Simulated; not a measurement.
All-electron atom: neutral chlorine in [Ne] 3s2 3p5 (the NIST ground configuration). Calculated with a radial shooting solver on a logarithmic mesh with Libxc functionals: Dirac Kohn-Sham, PBEsol, spin-unpolarised, spherical densities, point nucleus; open shells fill j = l - 1/2 first.

Normalised radial functions P(r) = r R(r) (large component), r in bohr:

```
   r/bohr * 1s1/2, o 2s1/2, + 3p1/2 (the largest magnitude, 2.97, reaches the edge; | marks zero, & curves that meet)
 0.004802                             + o   *
 0.006154                             + o    *
 0.007823                             + o      *
  0.01002                             +  o       *
  0.01274                             +   o        *
  0.01633                             +   o           *
  0.02076                             +    o            *
   0.0266                             +     o              *
  0.03382                             +     o                 *
  0.04334                             |+     o                  *
   0.0551                             |+     o                   *
   0.0706                             |+    o                    *
  0.09048                             | + o                    *
    0.115                             |o+                  *
   0.1474                          o  |  +            *
   0.1874                      o      |  +      *
   0.2401                  o          |  +  *
   0.3052               o             |  &
   0.3911               o             |*+
   0.4972                 o           &
   0.6372                    o      + *
     0.81                        o+   *
    1.038                       +   o *
     1.32                      +     o*
    1.691                      +      &
    2.167                       +     &
    2.755                         +   &
     3.53                           + &
    4.488                            +&
    5.751                             &
```

1s1/2: eigenvalue -2746.5 eV, 0 radial nodes, <r> = 0.0911 bohr, 90 % of the charge inside 0.163 bohr. 2s1/2: eigenvalue -252.14 eV, 1 radial node at r = 0.124 bohr, <r> = 0.445 bohr, 90 % of the charge inside 0.696 bohr. 3p1/2: eigenvalue -8.638 eV, 1 radial node at r = 0.528 bohr, <r> = 1.84 bohr, 90 % of the charge inside 2.92 bohr.

The calculation behind this took 0.08 s (wall time) on one thread (processor not recorded).
